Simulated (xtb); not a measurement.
xtb input (GFN2-xTB):

```bash
xtb mol.xyz --gfn 2 --ohess tight --chrg -1 --uhf 1
```
mol.xyz:
```
2

Ga    -0.45392546    -0.43285399    -0.61589699
F      0.51588583     0.38810524     0.66492936
```

End of the output:

```
optimized geometry written to: xtbopt.xyz

           -------------------------------------------------
          | TOTAL ENERGY               -6.091930026217 Eh   |
          | TOTAL ENTHALPY             -6.087542848238 Eh   |
          | TOTAL FREE ENERGY          -6.114152081766 Eh   |
          | GRADIENT NORM               0.000000262374 Eh/α |
          | HOMO-LUMO GAP               0.000000000000 eV   |
           -------------------------------------------------

------------------------------------------------------------------------
------------------------------------------------------------------------
 total:
 SCF:
 ANC optimizer:
 analytical hessian:
```
